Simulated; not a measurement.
The numbers below are computed, except where a source is named.
Species: Tl+. Configuration: [Hg] (the NIST ground configuration).

Level of theory: Dirac Kohn-Sham, PBE, spin-unpolarised, spherical densities, point nucleus (a radial shooting solver on a logarithmic mesh with Libxc functionals).

Energy parts (hartree):
| part | energy |
|---|---|
| total | -20288.6656 |
| kinetic | 23520.4450 |
| electron-nucleus | -51257.8926 |
| Hartree | 7830.5446 |
| exchange-correlation | -381.7626 |

Orbitals (lengths in bohr, moments of r in powers of bohr):
| orbital | occ. | eigenvalue (hartree) | <r^4> | small-component weight |
|---|---|---|---|---|
| 1s1/2 | 2 | -3141.985 | 3.754e-07 | 9.53e-02 |
| 2s1/2 | 2 | -559.1545 | 0.00005410 | 2.19e-02 |
| 2p1/2 | 2 | -536.6483 | 0.00003200 | 2.20e-02 |
| 2p3/2 | 4 | -460.7237 | 0.00005094 | 1.94e-02 |
| 3s1/2 | 2 | -133.6516 | 0.001958 | 7.36e-03 |
| 3p1/2 | 2 | -123.5251 | 0.001701 | 7.30e-03 |
| 3p3/2 | 4 | -106.6453 | 0.002394 | 6.55e-03 |
| 3d3/2 | 4 | -89.98022 | 0.001576 | 6.44e-03 |
| 3d5/2 | 6 | -86.37642 | 0.001745 | 6.24e-03 |
| 4s1/2 | 2 | -30.03662 | 0.04327 | 2.52e-03 |
| 4p1/2 | 2 | -25.67711 | 0.04586 | 2.42e-03 |
| 4p3/2 | 4 | -21.57343 | 0.06371 | 2.13e-03 |
| 4d3/2 | 4 | -14.47137 | 0.07444 | 1.93e-03 |
| 4d5/2 | 6 | -13.70596 | 0.08214 | 1.86e-03 |
| 5s1/2 | 2 | -5.06890 | 1.080 | 6.62e-04 |
| 4f5/2 | 6 | -4.53927 | 0.1337 | 1.49e-03 |
| 4f7/2 | 8 | -4.37028 | 0.1415 | 1.46e-03 |
| 5p1/2 | 2 | -3.60775 | 1.498 | 5.74e-04 |
| 5p3/2 | 4 | -2.86515 | 2.219 | 4.83e-04 |
| 5d3/2 | 4 | -0.88536 | 8.179 | 2.89e-04 |
| 5d5/2 | 6 | -0.80425 | 9.739 | 2.68e-04 |
| 6s1/2 | 2 | -0.59942 | 64.87 | 9.09e-05 |
| 6p1/2 | 0 | -0.34097 | 173.8 | 5.45e-05 |
| 6p3/2 | 0 | -0.28775 | 270.8 | 4.25e-05 |

The highest occupied level is 6s1/2 at -16.311 eV. The density falls to 0.001 e/bohr^3 at r = 3.96 bohr.

Timing: the calculation behind this took 0.24 s on one thread of Intel Xeon Platinum 8488C. The host was shared with other jobs.
